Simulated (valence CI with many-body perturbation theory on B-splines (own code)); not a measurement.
**Forbidden lines of Bh2+**

Computed by configuration interaction combined with many-body perturbation theory (CI+MBPT): five valence electrons over a frozen Dirac-Fock core [Rn] 5f14, a basis of 7 s, 7 p, 8 d, 6 f, 4 g, 1 h functions for each j, with the one-electron correlation potential Σ1, the two-electron term Σ2, the three-electron term Σ3, Breit, model QED; selected CI, second order for the rest, scaled by the run's own slope (own B-spline code, finite nucleus).

No measured spectrum was set against this ion. As an estimate, terms of the open shell hold to 2 to 4 % of their energy, and close levels can change places; different configurations can be misplaced against each other by 1,000 to 8,000 cm⁻¹. Core correlation moves these levels by up to 8500 cm⁻¹, and in measured spectra 5 to 20 % of such shifts remained as error; rates that hang on mixing are uncertain with them. Among the levels kept, up to 1300 cm⁻¹ of a level comes from second order outside the variational space, and about a tenth of that is noise between levels of different J, which matters for small intervals.

Lines 1 to 50 of 113 in falling wavelength, among levels below 44827 cm⁻¹, chosen from the decays that carry over 1 % of a level's rate. Wavelengths and rates use the calculated energies, so an error of 2000 cm⁻¹ moves a line at 3838 nm by 77 % and its rate by three times that or more. Electric multipoles are in the length gauge, E1 and E2 with the static RPA response of the core. S is in atomic units (e²a₀⁴ for E2 and M2, e²a₀⁶ for E3), for M1 in squared Bohr magnetons. Weak lines are less certain than strong ones. Lines between different terms over intervals too small for the method are left out, as are lines whose strength nearly cancels. Where a level lies close to another of its J and parity, the split of strength between their lines is uncertain. Intervals below about 2000 cm⁻¹, as at the head of this list, are uncertain by tens of per cent.

Levels are named by their leading jj configuration (3d3/2^4 stands for four electrons in 3d with j = 3/2), which in mixed levels can hold well under half, so a name can repeat and another be missing. Letters in brackets count levels of one name in rising energy.

```csv
λ vac (nm),Upper,Lower,Type,A (s⁻¹),S (a.u.)
6491,(6d3/2^3 6d5/2 7s) J=9/2,(6d3/2^3 6d5/2 7s) J=7/2 [a],M1,8.75e-02,8.87e+00
3838,(6d3/2^2 6d5/2 7s^2) J=9/2,(6d3/2^3 6d5/2 7s) J=7/2 [c],M1,2.58e-02,5.41e-01
3575,(6d3/2^2 6d5/2 7s^2) J=5/2,(6d3/2^4 6d5/2) J=5/2,M1,2.93e-01,2.97e+00
3359,(6d3/2^3 6d5/2 7s) J=7/2 [a],(6d3/2^3 6d5/2 7s) J=5/2 [a],M1,1.10e+00,1.23e+01
2330,(6d3/2^2 6d5/2^2 7s) J=7/2 [a],(6d3/2^3 6d5/2 7s) J=5/2 [b],M1,6.87e-01,2.58e+00
2303,(6d3/2^3 6d5/2 7s) J=7/2 [c],(6d3/2^2 6d5/2 7s^2) J=5/2,M1,1.13e+00,4.11e+00
2240,(6d3/2^2 6d5/2^2 7s) J=11/2 [a],(6d3/2^2 6d5/2^2 7s) J=9/2 [a],M1,1.84e+00,9.20e+00
2226,(6d3/2^2 6d5/2^2 7s) J=7/2 [a],(6d3/2^3 6d5/2 7s) J=7/2 [c],M1,3.20e-01,1.05e+00
2226,(6d3/2^2 6d5/2^2 7s) J=9/2 [a],(6d3/2^3 6d5/2 7s) J=7/2 [b],M1,2.39e-01,9.78e-01
2202,(6d3/2^3 6d5/2 7s) J=5/2 [b],(6d3/2^2 6d5/2 7s^2) J=5/2,M1,4.30e-01,1.02e+00
2175,(6d3/2^2 6d5/2^2 7s) J=9/2 [b],(6d3/2^2 6d5/2^2 7s) J=7/2 [a],M1,1.19e+00,4.55e+00
1951,(6d3/2^2 6d5/2^2 7s) J=9/2 [b],(6d3/2^2 6d5/2^2 7s) J=9/2 [a],M1,4.20e-01,1.16e+00
1931,(6d3/2^3 6d5/2 7s) J=5/2 [a],(6d3/2^3 6d5/2 7s) J=3/2 [a],M1,4.09e+00,6.54e+00
1720,(6d3/2^3 6d5/2 7s) J=7/2 [b],(6d3/2^3 6d5/2 7s) J=9/2,M1,1.43e-01,2.16e-01
1717,(6d3/2^2 6d5/2^2 7s) J=11/2 [a],(6d3/2^2 6d5/2 7s^2) J=9/2,M1,4.47e-01,1.01e+00
1693,(6d3/2^3 6d5/2 7s) J=1/2,(6d3/2^2 6d5/2 7s^2) J=3/2,M1,7.85e-01,2.82e-01
1577,(6d3/2^3 6d5/2 7s) J=7/2 [c],(6d3/2^3 6d5/2 7s) J=9/2,M1,4.86e-01,5.65e-01
1573,(6d3/2^2 6d5/2 7s^2) J=3/2,(6d3/2^3 6d5/2 7s) J=5/2 [a],M1,2.19e+00,1.27e+00
1542,(6d3/2^2 6d5/2^2 7s) J=9/2 [b],(6d3/2^2 6d5/2 7s^2) J=9/2,M1,1.66e+00,2.26e+00
1534,(6d3/2^2 6d5/2 7s^2) J=5/2,(6d3/2^3 6d5/2 7s) J=5/2 [a],M1,1.05e+00,8.44e-01
1524,(6d3/2^3 6d5/2 7s) J=3/2 [a],(6d3/2^4 7s) J=1/2,M1,9.81e+00,5.15e+00
1513,(6d3/2^3 6d5/2 7s) J=7/2 [b],(6d3/2^4 6d5/2) J=5/2,M1,3.13e-01,3.22e-01
1421,(6d3/2^2 6d5/2 7s^2) J=1/2,(6d3/2^3 6d5/2 7s) J=3/2 [b],M1,2.66e+00,5.67e-01
1401,(6d3/2^3 6d5/2 7s) J=7/2 [c],(6d3/2^4 6d5/2) J=5/2,M1,2.21e+00,1.80e+00
1387,(6d3/2 6d5/2^2 7s^2) J=3/2,(6d3/2^3 6d5/2 7s) J=1/2,M1,1.66e+00,6.59e-01
1372,(6d3/2^3 6d5/2^2) J=5/2 [a],(6d3/2^2 6d5/2 7s^2) J=5/2,M1,8.34e-01,4.79e-01
1363,(6d3/2^3 6d5/2 7s) J=5/2 [b],(6d3/2^4 6d5/2) J=5/2,M1,2.14e+00,1.20e+00
1360,(6d3/2^3 6d5/2 7s) J=7/2 [b],(6d3/2^3 6d5/2 7s) J=7/2 [a],M1,1.95e-02,1.45e-02
1354,(6d3/2^2 6d5/2^2 7s) J=5/2 [a],(6d3/2^3 6d5/2 7s) J=3/2 [b],M1,4.57e+00,2.52e+00
1319,(6d3/2^4 6d5/2) J=5/2,(6d3/2^3 7s^2) J=3/2,M1,3.12e+00,1.59e+00
1269,(6d3/2^3 7s^2) J=3/2,(6d3/2^4 7s) J=1/2,M1,2.64e+00,8.02e-01
1269,(6d3/2^3 6d5/2 7s) J=7/2 [c],(6d3/2^3 6d5/2 7s) J=7/2 [a],M1,5.40e+00,3.27e+00
1245,(6d3/2^2 6d5/2^2 7s) J=1/2 [a],(6d3/2^3 7s^2) J=3/2,M1,4.85e+00,6.94e-01
1237,(6d3/2^3 6d5/2 7s) J=5/2 [b],(6d3/2^3 6d5/2 7s) J=7/2 [a],M1,9.25e-01,3.90e-01
1235,(6d3/2^3 6d5/2 7s) J=1/2,(6d3/2^2 6d5/2^2 7s) J=1/2 [a],M1,1.01e+01,1.42e+00
1168,(6d3/2^3 6d5/2 7s) J=3/2 [b],(6d3/2^2 6d5/2^2 7s) J=1/2 [a],M1,5.82e-01,1.37e-01
1132,(6d3/2^2 6d5/2^2 7s) J=7/2 [a],(6d3/2^2 6d5/2 7s^2) J=5/2,M1,1.09e+00,4.68e-01
1124,(6d3/2^4 6d5/2) J=5/2,(6d3/2^3 6d5/2 7s) J=3/2 [a],M1,5.95e+00,1.88e+00
1118,(6d3/2^2 6d5/2 7s^2) J=9/2,(6d3/2^3 6d5/2 7s) J=9/2,E2,5.11e-03,7.96e+00
1110,(6d3/2^3 6d5/2 7s) J=3/2 [b],(6d3/2^4 6d5/2) J=5/2,M1,1.74e+00,3.52e-01
1104,(6d3/2^2 6d5/2^2 7s) J=5/2 [a],(6d3/2^3 6d5/2 7s) J=5/2 [b],M1,3.91e+00,1.17e+00
1100,(6d3/2^2 6d5/2^2 7s) J=9/2 [b],(6d3/2^3 6d5/2 7s) J=7/2 [c],M1,2.56e-01,1.27e-01
1070,(6d3/2^2 6d5/2^2 7s) J=1/2 [a],(6d3/2^3 6d5/2 7s) J=3/2 [a],M1,7.34e+00,6.66e-01
1069,(6d3/2^2 6d5/2^2 7s) J=5/2 [b],(6d3/2^3 6d5/2 7s) J=5/2 [b],M1,5.66e+00,1.54e+00
1047,(6d3/2^2 6d5/2^2 7s) J=5/2 [b],(6d3/2^3 6d5/2 7s) J=7/2 [c],M1,1.80e+00,4.61e-01
1044,(6d3/2^2 6d5/2^3) J=5/2,(6d3/2^2 6d5/2 7s^2) J=5/2,M1,5.99e+00,1.52e+00
1040,(6d3/2^2 6d5/2^2 7s) J=9/2 [b],(6d3/2^3 6d5/2 7s) J=7/2 [b],M1,1.99e+00,8.29e-01
1026,(6d3/2^2 6d5/2^3) J=5/2,(6d3/2^2 6d5/2 7s^2) J=3/2,M1,5.26e+00,1.27e+00
992.3,(6d3/2^2 6d5/2^2 7s) J=5/2 [b],(6d3/2^3 6d5/2 7s) J=7/2 [b],M1,3.95e+00,8.57e-01
991.6,(6d3/2^3 6d5/2^2) J=5/2 [a],(6d3/2^4 6d5/2) J=5/2,M1,5.94e+00,1.29e+00
```

The calculation behind this needed 14 min of wall time on one thread of Intel Xeon at 2.3 GHz. The host was shared, so the time is rough.
